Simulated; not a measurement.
Input:

Input:
```yaml
crystal:
  periodic: [false, false, false]
  atoms:
    - {symbol: Sn, position_ang: [0.00977870, -0.00779143, 0.36180530]}
    - {symbol: F, position_ang: [0.71090659, 1.33897926, -0.99659424]}
    - {symbol: F, position_ang: [-0.76523270, -1.29569354, -1.01343518]}
basis:
  gaussian:
    orbitals: def2-TZVPD
hamiltonian:
  xc: {name: wB97M-V}
total_charge: -1
magnetization: {spin_polarized: true, initial_magnetization: 1}
output: {forces: true}
```

Q: Predict the final energy.

A: -414.11926 Eh (wB97M-V/def2-TZVPD). The basis has 136 functions.
